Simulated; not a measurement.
Ionisation ladder of dysprosium, from Dy XLV to Dy LXVI. Each ion is in the ground configuration listed by NIST, and IE = E(next ion) - E(this ion), with E = 0 for the bare nucleus. All-electron calculation, scalar-relativistic Kohn-Sham, r2SCAN, spin-polarised, spherical densities, finite nucleus; open shells are filled with parallel spins first (spin-orbit coupling, left out, can overturn this in heavy ions); meta-GGA in the generalised Kohn-Sham scheme; Fermi nuclear charge, rms radius 5.2218 fm. Program: a radial shooting solver on a logarithmic mesh with Libxc functionals.

Dy XLV: configuration [Ar] 3d4; E (hartree) -10572.2405; IE, Delta-SCF (eV) 3598.2; -e(HOMO) (eV) 3542.5; HOMO 3d up; <r> HOMO (bohr) 0.194; IE, NIST (eV) 3607; kind theory; error (eV) -8.8
Dy XLVI: configuration [Ar] 3d3; E (hartree) -10440.0075; IE, Delta-SCF (eV) 3713.1; -e(HOMO) (eV) 3657.0; HOMO 3d up; <r> HOMO (bohr) 0.193; IE, NIST (eV) 3725; kind theory; error (eV) -11.9
Dy XLVII: configuration [Ar] 3d2; E (hartree) -10303.5543; IE, Delta-SCF (eV) 3828.6; -e(HOMO) (eV) 3772.2; HOMO 3d up; <r> HOMO (bohr) 0.191; IE, NIST (eV) 3852; kind theory; error (eV) -23.4
Dy XLVIII: configuration [Ar] 3d1; E (hartree) -10162.8562; IE, Delta-SCF (eV) 3944.6; -e(HOMO) (eV) 3888.0; HOMO 3d up; <r> HOMO (bohr) 0.190; IE, NIST (eV) 3970; kind theory; error (eV) -25.4
Dy XLIX: configuration [Ar]; E (hartree) -10017.8965; IE, Delta-SCF (eV) 4372.7; -e(HOMO) (eV) 4323.9; HOMO 3p; <r> HOMO (bohr) 0.213; IE, NIST (eV) 4303; kind theory; error (eV) +69.7
Dy L: configuration [Ne] 3s2 3p5; E (hartree) -9857.2030; IE, Delta-SCF (eV) 4473.7; -e(HOMO) (eV) 4425.4; HOMO 3p down; <r> HOMO (bohr) 0.212; IE, NIST (eV) 4407; kind theory; error (eV) +66.7
Dy LI: configuration [Ne] 3s2 3p4; E (hartree) -9692.7962; IE, Delta-SCF (eV) 4572.6; -e(HOMO) (eV) 4525.7; HOMO 3p down; <r> HOMO (bohr) 0.211; IE, NIST (eV) 4523; kind theory; error (eV) +49.6
Dy LII: configuration [Ne] 3s2 3p3; E (hartree) -9524.7580; IE, Delta-SCF (eV) 4715.4; -e(HOMO) (eV) 4664.9; HOMO 3p up; <r> HOMO (bohr) 0.209; IE, NIST (eV) 4629; kind theory; error (eV) +86.4
Dy LIII: configuration [Ne] 3s2 3p2; E (hartree) -9351.4716; IE, Delta-SCF (eV) 4819.1; -e(HOMO) (eV) 4769.1; HOMO 3p up; <r> HOMO (bohr) 0.208; IE, NIST (eV) 4945; kind theory; error (eV) -125.9
Dy LIV: configuration [Ne] 3s2 3p1; E (hartree) -9174.3739; IE, Delta-SCF (eV) 4920.5; -e(HOMO) (eV) 4872.0; HOMO 3p up; <r> HOMO (bohr) 0.207; IE, NIST (eV) 5066; kind theory; error (eV) -145.5
Dy LV: configuration [Ne] 3s2; E (hartree) -8993.5486; IE, Delta-SCF (eV) 5304.4; -e(HOMO) (eV) 5266.9; HOMO 3s; <r> HOMO (bohr) 0.212; IE, NIST (eV) 5296; kind theory; error (eV) +8.4
Dy LVI: configuration [Ne] 3s1; E (hartree) -8798.6156; IE, Delta-SCF (eV) 5419.2; -e(HOMO) (eV) 5381.4; HOMO 3s up; <r> HOMO (bohr) 0.211; IE, NIST (eV) 5412; kind theory; error (eV) +7.2
Dy LVII: configuration [Ne]; E (hartree) -8599.4634; IE, Delta-SCF (eV) 12357.9; -e(HOMO) (eV) 12221.8; HOMO 2p; <r> HOMO (bohr) 0.0778; IE, NIST (eV) 12081; kind theory; error (eV) +276.9
Dy LVIII: configuration [He] 2s2 2p5; E (hartree) -8145.3205; IE, Delta-SCF (eV) 12636.3; -e(HOMO) (eV) 12502.3; HOMO 2p down; <r> HOMO (bohr) 0.0773; IE, NIST (eV) 12370; kind theory; error (eV) +266.3
Dy LIX: configuration [He] 2s2 2p4; E (hartree) -7680.9439; IE, Delta-SCF (eV) 12906.7; -e(HOMO) (eV) 12777.7; HOMO 2p down; <r> HOMO (bohr) 0.0769; IE, NIST (eV) 12690; kind theory; error (eV) +216.7
Dy LX: configuration [He] 2s2 2p3; E (hartree) -7206.6302; IE, Delta-SCF (eV) 13311.7; -e(HOMO) (eV) 13170.0; HOMO 2p up; <r> HOMO (bohr) 0.0761; IE, NIST (eV) 12986; kind theory; error (eV) +325.7
Dy LXI: configuration [He] 2s2 2p2; E (hartree) -6717.4358; IE, Delta-SCF (eV) 13599.4; -e(HOMO) (eV) 13459.7; HOMO 2p up; <r> HOMO (bohr) 0.0757; IE, NIST (eV) 14144; kind theory; error (eV) -544.6
Dy LXII: configuration [He] 2s2 2p1; E (hartree) -6217.6689; IE, Delta-SCF (eV) 13878.7; -e(HOMO) (eV) 13744.2; HOMO 2p up; <r> HOMO (bohr) 0.0752; IE, NIST (eV) 14495; kind theory; error (eV) -616.3
Dy LXIII: configuration [He] 2s2; E (hartree) -5707.6351; IE, Delta-SCF (eV) 14960.7; -e(HOMO) (eV) 14867.6; HOMO 2s; <r> HOMO (bohr) 0.0856; IE, NIST (eV) 14936; kind theory; error (eV) +24.7
Dy LXIV: configuration [He] 2s1; E (hartree) -5157.8397; IE, Delta-SCF (eV) 15249.8; -e(HOMO) (eV) 15155.1; HOMO 2s up; <r> HOMO (bohr) 0.0853; IE, NIST (eV) 15228.1; kind theory; error (eV) +21.7
Dy LXV: configuration [He]; E (hartree) -4597.4209; IE, Delta-SCF (eV) 61936; -e(HOMO) (eV) 61533; HOMO 1s; <r> HOMO (bohr) 0.0210; IE, NIST (eV) 61736.6; kind theory; error (eV) +199.5
Dy LXVI: configuration 1s1; E (hartree) -2321.3122; IE, Delta-SCF (eV) 63166; -e(HOMO) (eV) 62759; HOMO 1s up; <r> HOMO (bohr) 0.0209; IE, NIST (eV) 63073.2; kind theory; error (eV) +92.9

Reference values: NIST Atomic Spectra Database (exp. = measured, semi-emp. = semi-empirical, theory = theoretical value adopted there). The ionisation energy per charge of the ion left behind rises most, in proportion, at Dy LXV ([He]), from 238.28 to 952.86 eV. Open shells are spherical and high-spin; term and fine-structure splittings are not resolved. Spin-orbit splitting is averaged out at the scalar-relativistic level.

Run times: 22 timed runs behind this needed 0.02 to 0.15 s of wall time each (median 0.1 s), on one thread (processor not recorded).
